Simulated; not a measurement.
Reactions of `C[O][In]([CH3])[Cl]`.

Gas-phase electronic energies from the program, PBE0-D4/def2-TZVP geometries. CCSD(T)/CBS adds triple-zeta CCSD(T) − MP2 to the extrapolated MP2 energy (def2 sets, frozen cores). This one scheme is used for every species. DFT in def2-TZVPP. Elements past krypton have def2 core potentials. For Br, I, In, Se outer-core shells are correlated without core-valence functions, which leaves a few kJ/mol of doubt a bond. Scalar relativity is left out up to krypton. Each species was taken in one conformer, which may not be the lowest.

```csv
reaction,ωB97M-V (eV)
`C[O][In]([CH3])[Cl]` + `C[N](C)[In]([OH])[O][SiH3]` → `C[O][In]([O][SiH3])[N](C)C` + `[CH3][In]([OH])[Cl]`,0.10
`C[O][In]([CH3])[Cl]` → `CC[O][InH][Cl]`,0.15
`C[O][In]([CH3])[Cl]` + HI → `[CH3][In]([Cl])[I]` + CH₃OH,-1.22
`C[O][In]([CH3])[Cl]` + HBr → `[CH3][In]([Cl])[Br]` + CH₃OH,-1.13
`C[O][In]([CH3])[Cl]` + `C[NH][InH2]` → `C[N](C)[InH2]` + `C[O][InH][Cl]`,0.60
`C[O][In]([CH3])[Cl]` + H₂ → `[CH3][InH][Cl]` + CH₃OH,0.07
`C[O][In]([CH3])[Cl]` + H–F → `C[O][In]([CH3])[F]` + HCl,0.58
`C[O][In]([CH3])[Cl]` + `[F][In]([F])[SeH]` → `C[Se][In]([F])[F]` + `C[O][InH][Cl]`,0.41
`C[O][In]([CH3])[Cl]` + `N[Si](O)(F)Cl` → `CO[Si](N)(F)Cl` + `[CH3][In]([OH])[Cl]`,-0.01
`C[O][In]([CH3])[Cl]` + `CCO` → `CC[O][In]([CH3])[Cl]` + CH₃OH,-0.03
```

Give the CCSD(T)/CBS values in the same order. (Estimate.)

Computed: 0.10, 0.20, -1.23, -1.09, 0.64, 0.20, 0.62, 0.45, 0.01, -0.05 eV.

Largest T1 diagnostic: 0.017, for `C[N](C)[InH2]`.

Wall times of runs on species here (2 to 20 atoms): PBE0-D4/def2-TZVPP single point (24 runs), 0.05 to 13 s each on 2 to 4 threads, plus one NVIDIA H100 GPU for 3 of the runs; PBE0-D4/def2-TZVP vibrational analysis (20 runs), 0.15 s to 3.6 min each on 2 to 4 threads. They ran on various AMD EPYC, Arm Neoverse and Intel Xeon processors (where recorded). Some hosts and some GPUs were shared, and the program was a development build.
